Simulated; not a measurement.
Values are calculated unless marked as measured or tabulated.
Cm III, configuration [Rn] 5f8. Level of theory: scalar-relativistic Kohn-Sham, SCAN, spin-polarised, spherical densities, finite nucleus; open shells are filled with parallel spins first (spin-orbit coupling, left out, can overturn this in heavy ions); meta-GGA in the generalised Kohn-Sham scheme; Fermi nuclear charge, rms radius 5.8153 fm (a radial shooting solver on a logarithmic mesh with Libxc functionals).

Unscreened Slater integrals over Kohn-Sham orbitals (cm^-1). They are taken over the spin-up orbitals.

| integral | value |
|---|---|
| F0(5f,5f) | 160560 |
| F2(5f,5f) | 78510 |
| F4(5f,5f) | 50819 |
| F6(5f,5f) | 37149 |
| F0(5f,6p) | 129960 |
| F2(5f,6p) | 58004 |
| G2(5f,6p) | 39873 |
| G4(5f,6p) | 29020 |
| F0(5f,6s) | 150280 |
| G3(5f,6s) | 48097 |
| F0(6p,6p) | 116200 |
| F2(6p,6p) | 63692 |
| F0(6p,6s) | 127520 |
| G1(6p,6s) | 78762 |
| F0(6s,6s) | 144770 |

Derived for the open shells (J is the average intra-shell exchange parameter used in DFT+U). 5f: F4/F2 = 0.647, F6/F2 = 0.473, J = (286 F2 + 195 F4 + 250 F6)/6435 = 6473 cm^-1.

The calculation behind this needed 0.5 s of wall time on one thread (processor not recorded).
